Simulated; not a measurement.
Species: Bi3+. Configuration: [Hg]. All-electron calculation, Dirac Kohn-Sham, BLYP, spin-unpolarised, spherical densities, finite nucleus; Fermi nuclear charge, rms radius 5.5211 fm. Program: a radial shooting solver on a logarithmic mesh with Libxc functionals.

Unscreened Slater integrals over Kohn-Sham orbitals (eV). Large and small components are both included.

integral,value
"F0(6s1/2,6s1/2)",12.103
"F0(6s1/2,5d5/2)",14.186
"G2(6s1/2,5d5/2)",3.1059
"F0(6s1/2,5d3/2)",14.279
"G2(6s1/2,5d3/2)",2.8386
"F0(6s1/2,5p3/2)",14.768
"G1(6s1/2,5p3/2)",1.3163
"F0(5d5/2,5d5/2)",19.835
"F2(5d5/2,5d5/2)",10.402
"F4(5d5/2,5d5/2)",6.9632
"F0(5d5/2,5d3/2)",20.157
"F2(5d5/2,5d3/2)",10.563
"G2(5d5/2,5d3/2)",10.544
"G4(5d5/2,5d3/2)",7.0622
"F0(5d5/2,5p3/2)",21.972
"F2(5d5/2,5p3/2)",11.215
"G1(5d5/2,5p3/2)",13.826
"G3(5d5/2,5p3/2)",8.6157
"F0(5d3/2,5d3/2)",20.497
"F2(5d3/2,5d3/2)",10.753
"F0(5d3/2,5p3/2)",22.431
"F2(5d3/2,5p3/2)",11.583
"G1(5d3/2,5p3/2)",14.481
"G3(5d3/2,5p3/2)",9.0283
"F0(5p3/2,5p3/2)",25.112
"F2(5p3/2,5p3/2)",13.540

The run behind this needed 0.24 s (wall time) on one thread (processor not recorded).
